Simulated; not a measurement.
Values are calculated unless marked as measured or tabulated.
Species: Es3+. Configuration: [Rn] 5f10. Code: a radial shooting solver on a logarithmic mesh with Libxc functionals. Model: Dirac Kohn-Sham, BLYP, spin-unpolarised, spherical densities, finite nucleus; open shells are shared between the two j in proportion to 2j + 1; Fermi nuclear charge, rms radius 5.85 fm (estimated from 0.836 A^(1/3) + 0.57 fm).

Normalised radial functions P(r) = r R(r) (large component), r in bohr:

```
   r/bohr * 5d5/2, o 6s1/2, + 7s1/2 (the largest magnitude, 1.31, reaches the edge; | marks zero, & curves that meet)
0.0005901                             *&
0.0008062                             *+o
 0.001101                             *+o
 0.001505                             *+o
 0.002056                             *+ o
 0.002808                             *+ o
 0.003836                             *+ o
 0.005241                             *+ o
  0.00716                             *+ o
 0.009782                             *+o
  0.01336                             &*
  0.01826                           o+|*
  0.02494                         o + | *
  0.03407                         o + |   *
  0.04655                           o+|      *
   0.0636                             |+o       *
  0.08688                             | +   o    *
   0.1187                             | +  o*
   0.1622                        * o +|
   0.2215              *     o     +  |
   0.3026                 *         o+|
   0.4102                             |   &     o
   0.5603                             |  +     o             *
   0.7655                     o   +   |                          *
    1.046        o            +       |                *
    1.429          o                 +|      *
    1.952                    o        |*       +
    2.667                          o  *             +
    3.643                             &          +
    4.977                             &    +
    6.799                             &+
    9.289                             &
```

5d5/2: eigenvalue -155.42 eV, 2 radial nodes at r = 0.144, 0.385 bohr, <r> = 0.769 bohr, 90 % of the charge inside 1.12 bohr. 6s1/2: eigenvalue -86.230 eV, 5 radial nodes at r = 0.0134, 0.0562, 0.145, 0.317, 0.676 bohr, <r> = 1.27 bohr, 90 % of the charge inside 1.80 bohr. 7s1/2 (empty): eigenvalue -24.484 eV, 6 radial nodes at r = 0.0134, 0.0562, 0.145, 0.315, 0.657, 1.50 bohr, <r> = 2.98 bohr, 90 % of the charge inside 4.20 bohr.

The run behind this took 0.23 s of wall time on one thread (processor not recorded).
